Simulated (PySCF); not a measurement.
Isomers of C5H8FN. Computed with PBE0-D3(BJ)/def2-SVP geometry optimisation, gas phase in PySCF. Energies are electronic, without zero-point or thermal terms, for one conformer each. No frequencies were run at this level. Point groups hold within 0.08 Å.

**Question.** Order them by energy at this level, lowest first, and give relative energies in kJ/mol.
A. `[CH3:1][CH2:2][CH2:3][C@H:4]([F:5])[C:6]#[N:7]` with C1–C2–C3–C4 180°, C2–C3–C4–F5 -178°
B. `[N:1]#[C:2][CH2:3][CH2:4][CH2:5][CH2:6][F:7]` with C2–C3–C4–C5 -62°, C3–C4–C5–C6 -177°, C4–C5–C6–F7 60°

**Answer.** B (0.0), A (17.3).

```tsv
SMILES	E (Eh)	E rel (kJ/mol)	dipole (D)	point group	A, B, C (MHz)
N#CCCCCF	-349.27973	0.0	2.19	C1	7403, 1098, 1000
CCC[C@H](F)C#N	-349.27314	17.3	3.62	C1	3943, 1572, 1193
```

**Question.** As an exercise, what shares would exp(−E/RT) give at 1000 K from these electronic energies alone (no entropy, no degeneracies)?

**Answer.** RT = 8.314 kJ/mol: N#CCCCCF 88.9 %, CCC[C@H](F)C#N 11.1 %.

Time and hardware: two timed runs behind this (PBE0-D3(BJ)/def2-SVP geometry optimisation; inputs of 15 atoms) took 36 s of wall time each, on one thread of Arm Neoverse V2 (where recorded). Some hosts were shared with other jobs.
